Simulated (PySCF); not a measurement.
Isomers of C2H10N2SSi3, one GFN2-xTB conformer each. Single-point energies are computed at PBE0/pcSseg-1 (PySCF, gas phase, no added dispersion term), electronic only.

Question: Rank them by PBE0/pcSseg-1 energy, lowest first (kJ/mol).
A. `[CH3:1][S:2][Si@@H:3]([NH2:4])[SiH2:5][SiH2:6][C:7]#[N:8]` with C1–S2–Si3–N4 -175°, S2–Si3–N4–H -29° and -169°, S2–Si3–Si5–Si6 -126°, Si3–Si5–Si6–C7 107°
B. `[N:1]#[C:2][CH2:3][Si@@H:4]([SH:5])[N:6]([SiH3:7])[SiH3:8]` with C2–C3–Si4–S5 79°, C3–Si4–S5–H 166°, C3–Si4–N6–Si7 -50°

Answer: B (0.0), A (95.0).

As drawn, the lower has an S–H bond, which the higher lacks; the higher has an N–H bond and an Si–Si bond, which the lower lacks. GFN2-xTB itself gives, in the same order: 0.0, 262.8. Both levels put the same isomer lowest.

Question: Which frontier levels, dipoles and rotational constants go with these structures?

Answer: 
```tsv
SMILES	HOMO (eV, PBE0/pcSseg-1)	LUMO (eV)	dipole (D)	A, B, C (MHz)
N#CC[Si@@H](S)N([SiH3])[SiH3]	-7.64	-0.46	5.40	1306, 603.9, 556.9
CS[Si@@H](N)[SiH2][SiH2]C#N	-6.92	-1.37	5.11	1616, 441.9, 428.0
```

Of two timed runs behind this (PBE0/pcSseg-1 NMR shielding; inputs of 18 atoms), the shorter needed 73 s of wall time and the longer 1.8 min, on one thread of Arm Neoverse N1 or Intel Xeon at 2.5 GHz. The hosts were shared with other jobs.
